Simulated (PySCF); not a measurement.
## Diatomics of Ca with the halogens

PBE0 with double-zeta basis sets in PySCF, for the lowest determinant that a PBE0 search found; no spin–orbit coupling. De refers to high-spin ground-configuration atoms. A positive dipole means M(−)Ca(+).

```
 M       basis  state (unpaired electrons)  Re (Å)  ωe (cm⁻¹)  De (eV)  μ (D)
 F   def2-SVPD               doublet (σ ↑)   1.961        604     5.71   2.97
Cl    def2-SVP               doublet (σ ↑)   2.422        389     4.41   4.17
Br    def2-SVP               doublet (σ ↑)   2.589        291     3.88   4.45
 I  x2c-SVPall               doublet (σ ↑)   2.816        243     3.25   4.49
At    def2-SVP               doublet (σ ↑)   2.916        215     2.93   4.63
```

The shortest bond is that of CaF (1.961 Å), the longest that of CaAt (2.916 Å). CaF is bound most strongly (5.71 eV) and CaAt least (2.93 eV).

The rows differ in basis set, which adds steps of its own.

Down a group the atoms grow and get heavier, so bonds lengthen and wavenumbers fall; this series shows no clear exception.

These are scalar-relativistic numbers at best; spin–orbit coupling would shift them, the dissociation energy most. States were picked by a PBE0 search and need not be the measured ground states.
